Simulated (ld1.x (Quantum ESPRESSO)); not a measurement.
## Hg (Z = 80): PAW pseudisation with LDA (PZ), scalar-relativistic reference atom.

mercury (Hg), PAW, made with ld1.x (Quantum ESPRESSO) 7.5 (LDA (PZ), scalar-relativistic). Core [Kr] 4d10 4f14 5s2, reference 5p6 5d10 6s1.5 6p0 (charge +0.5). Waves: 6s (bound): rcut 1.35, rcutus 1.90 bohr; 6s channel at 0.4 Ry: rcut 1.35, rcutus 1.90 bohr; 5p (bound): rcut 1.60, rcutus 2.00 bohr; 6p (bound, empty): rcut 1.60, rcutus 2.00 bohr; 5d (bound): rcut 1.70, rcutus 2.10 bohr; 5d channel at 3 Ry: rcut 1.70, rcutus 2.10 bohr. Local part: all-electron potential smoothed inside 1.45 bohr (lloc = -1). Core correction: Bessel-smoothed model core, default radius (core density twice the valence density). Augmentation charge: PSQ, inside the norm-conserving radii.

All-electron outer shells of the reference configuration (LDA (PZ), scalar-relativistic, ld1.x):

```csv
shell,level (eV),outermost node (bohr),outermost maximum (bohr)
5s,-122.98,0.47,0.82
4f,-100.74,–,0.37
5p,-71.19,0.51,0.92
5d,-14.45,0.55,1.17
6s,-11.02,1.08,2.16
6p,-4.28,1.27,2.98
```

Task: Does this generation succeed?

Result: No. ld1.x (Quantum ESPRESSO) 7.5 stopped with "run_pseudo: Errors in PS-KS equation": the pseudo-atom solver did not find the valence states with the expected number of nodes, which is the usual sign of a ghost state. Before that it printed "Warning: n=1, l=0 expected 0 nodes, found 1".

The calculation behind this lasted 0.7 s of wall time on one thread (processor not recorded).
